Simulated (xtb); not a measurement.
hexafluorodisilane (F6Si2), singlet, geometry from GFN2-xTB.

Input for xtb:
```
$ xtb mol.xyz --gfn 0 --json

# file mol.xyz
8

F      1.91144099    -0.24336418    -1.23186550
Si     1.11552550    -0.05340670     0.12300950
F      1.76075357     1.23559388     0.77677538
F      1.61318454    -1.24527155     1.03791126
Si    -1.11552550     0.05340670    -0.12300950
F     -1.61318454     1.24527155    -1.03791126
F     -1.76075357    -1.23559388    -0.77677538
F     -1.91144099     0.24336418     1.23186550
```

### Question
What total energy does GFN0-xTB (xtb) give?

### Answer
-26.9299 Eh

### Question
Give the HOMO-LUMO gap at the level GFN0-xTB.

### Answer
4.56 eV
